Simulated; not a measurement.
Reaction (ligand exchange at the Si–O bond): `FCO[SiH2][SiH3]` + `O[SiH2]S` → `[SiH3][SiH2]O[SiH2]S` + `OCF`

Gas-phase electronic energies from the program, PBE0-D4/def2-TZVP geometries. CBS: MP2 limit from def2 TZ/QZ plus the TZ coupled-cluster correction, frozen cores. One conformer a species, not always the lowest.

`FCO[SiH2][SiH3]`:

Z-matrix (Å, degrees):
```
C
O 1 1.368
F 1 1.379 2 110.6
H 1 1.098 2 112.0 3 118.7
H 1 1.092 2 108.8 3 -118.0
Si 2 1.667 1 124.2 3 -60.4
Si 6 2.349 2 111.9 1 -39.4
H 6 1.486 2 110.7 1 83.3
H 6 1.484 2 104.8 1 -159.6
H 7 1.488 6 111.0 2 -56.1
H 7 1.488 6 108.1 2 -175.3
H 7 1.487 6 111.5 2 65.1
```

`O[SiH2]S`:

Cartesian coordinates in Å:
```
O 0.584 -0.629 1.233
Si 0.312 0.441 0.018
S -1.408 -0.026 -1.155
H -0.151 -0.826 1.817
H 0.014 1.807 0.516
H 1.549 0.407 -0.790
H -0.901 -1.173 -1.639
```

`[SiH3][SiH2]O[SiH2]S`:

Cartesian coordinates in Å:
```
Si 1.809 0.880 -0.985
Si -0.120 1.401 0.244
O -1.306 0.273 0.027
Si -1.479 -1.349 0.015
S -0.250 -2.315 1.463
H 1.505 0.839 -2.441
H 2.841 1.926 -0.741
H 2.355 -0.441 -0.575
H 0.212 1.502 1.691
H -0.678 2.706 -0.198
H -2.909 -1.634 0.263
H -1.019 -1.911 -1.278
H -0.961 -1.876 2.516
```

`OCF`:

Z-matrix (Å, degrees):
```
C
F 1 1.381
O 1 1.370 2 111.1
H 1 1.091 2 107.8 3 -117.4
H 1 1.096 2 106.3 3 123.2
H 3 0.962 1 109.3 2 70.7
```

```csv
species,CCSD(T)/CBS(def2) energy (Eh)
`FCO[SiH2][SiH3]`,-795.40115
`O[SiH2]S`,-764.50758
`[SiH3][SiH2]O[SiH2]S`,-1345.10495
`OCF`,-214.81254
```

Question: Work out ΔE.

Answer: ΔE = (-1345.10495) + (-214.81254) − (-795.40115) − (-764.50758) = -0.00876 Eh = -23.0 kJ/mol.

Largest T1 diagnostic among the species: 0.013.

The D4 term adds −6.2 kJ/mol with B3LYP and −3.9 kJ/mol with PBE0; it sums over pairs of atoms, weighted by their polarisabilities, and B3LYP, whose exchange is more repulsive, gets the larger term.

B3LYP here is the variant with VWN-RPA as its local correlation; programs differ in this.

Wall times of runs on species here (6 to 13 atoms): PBE0-D4/def2-TZVP relaxation (4 runs), 6.5 to 73 s each on 2 to 4 threads; PBE0-D4/def2-TZVP vibrational analysis (2 runs), 24 s to 1.9 min each on 2 threads. They ran on AMD EPYC 7571 or Arm Neoverse V1 (where recorded). Some hosts were shared with other jobs. The program was a development build.
